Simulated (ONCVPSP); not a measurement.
**An odd input for ONCVPSP 4.0.1 (Fr)**

Command:

```bash
oncvpsp.x < Fr.dat > Fr.out
```

Input:

```
# ATOM AND REFERENCE CONFIGURATION
# atsym  z   nc   nv     iexc    psfile
  Fr 87.00   15    1        4      upf
#
#   n    l    f
    1    0    2.00
    2    0    2.00
    2    1    6.00
    3    0    2.00
    3    1    6.00
    3    2   10.00
    4    0    2.00
    4    1    6.00
    4    2   10.00
    4    3   14.00
    5    0    2.00
    5    1    6.00
    5    2   10.00
    6    0    2.00
    6    1    6.00
    7    0    1.00
#
# PSEUDOPOTENTIAL AND OPTIMIZATION
# lmax
    2
#
#   l,   rc,      ep,       ncon, nbas, qcut
    0    3.85    0.00    4   11    1.40
    1    3.75    0.34    4    7    2.00
    2    3.25    0.17    5    9    2.90
#
# LOCAL POTENTIAL
# lloc, lpopt,  rc(5),   dvloc0
    4    1    2.60    2.00
#
# VANDERBILT-KLEINMAN-BYLANDER PROJECTORs
# l, nproj, debl
    0    2    2.30
    1    2    0.40
    2    1    4.00
#
# MODEL CORE CHARGE
# icmod, fcfact, rcfact
    3    5.50    1.80
#
# LOG DERIVATIVE ANALYSIS
# epsh1, epsh2, depsh
   -2.00    5.00    0.02
#
# OUTPUT GRID
# rlmax, drl
    6.00    0.01
#
# TEST CONFIGURATIONS
# ncnf
    2
# nvcnf
#   n    l    f
    1
    7    0    0.50
#
    2
    7    0    0.00
    7    1    1.00
#
```

This is an input that runs to its end, with one change: nbas of l = 0 set to 11. The unchanged file is no sound one. Note: ghosts flagged at negative energy: p at -12.0 eV; GHOST(+) flagged for s at 47.7 eV. A true bound ghost makes a file unfit for plane-wave use.

How does the run end?

The program refuses the input: "test_data: must have ncon+3 <= nbas <= ncon+5, l= 0".

```
ONCVPSP  (Optimized Norm-Conservinng Vanderbilt PSeudopotential)
scalar-relativistic version 4.0.1

test_data: must have ncon+3 <= nbas <= ncon+5, l=   0
 for nproj=2
ERROR: test_data found   1 ERROR; stopping
```
